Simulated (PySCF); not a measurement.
Isomers of C2H7BO. All species are isolated molecules in the gas phase. One relaxed conformer stands for each flexible species; it need not be the lowest. Strings in code marks are SMILES.

All values below come from PBE0-D4/def2-TZVP in PySCF. All candidates: neutral, multiplicity 1. Excitations are Tamm–Dancoff values on a coarser integration grid. The basis has no diffuse functions, so Rydberg states are missing or too high.

```yaml
S1 excitation (TDA): 6.33 eV
T1 excitation (TDA): 5.70 eV
HOMO: -8.52 eV
```

Problem. Say which member has these values.
A. `CCBO` (C–C–B–O torsion 0°, C–B–O–H torsion 0°)
B. `CB(C)O` (C–B–O–H torsion 2°)
C. `BOCC` (B–O–C–C torsion 115°)
D. `CBCO` (C–B–C–O torsion -179°, B–C–O–H torsion -1°)

Solution. C, `BOCC` (B–O–C–C torsion 115°). The others give `CCBO` (C–C–B–O torsion 0°, C–B–O–H torsion 0°): 6.77 eV, 6.16 eV, -8.34 eV; `CBCO` (C–B–C–O torsion -179°, B–C–O–H torsion -1°): 5.59 eV, 5.16 eV, -7.79 eV; `CB(C)O` (C–B–O–H torsion 2°): 7.25 eV, 6.66 eV, -8.41 eV
